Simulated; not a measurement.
Values are calculated unless marked as measured or tabulated.
Species: the thallium ion Tl6+. Configuration: [Xe] 4f14 5d6 6p1 (not the ground configuration). Level of theory: scalar-relativistic Kohn-Sham, LDA (Slater exchange, Perdew-Wang correlation), spin-polarised, spherical densities, finite nucleus; open shells are filled with parallel spins first (spin-orbit coupling, left out, can overturn this in heavy ions); Fermi nuclear charge, rms radius 5.4759 fm (a radial shooting solver on a logarithmic mesh with Libxc functionals).

X-ray form factor f0, the Fourier transform of the density (f0(0) = 75):

| sin(theta)/lambda (1/angstrom) | f0 (electrons) |
|---|---|
| 0.05 | 74.433 |
| 0.1 | 72.818 |
| 0.15 | 70.378 |
| 0.2 | 67.393 |
| 0.25 | 64.124 |
| 0.3 | 60.770 |
| 0.4 | 54.294 |
| 0.5 | 48.512 |
| 0.6 | 43.548 |
| 0.8 | 35.667 |
| 1 | 29.590 |
| 1.25 | 23.743 |
| 1.5 | 19.619 |
| 2 | 15.058 |

Time and hardware: the run behind this took 0.28 s (wall time) on one thread (processor not recorded).
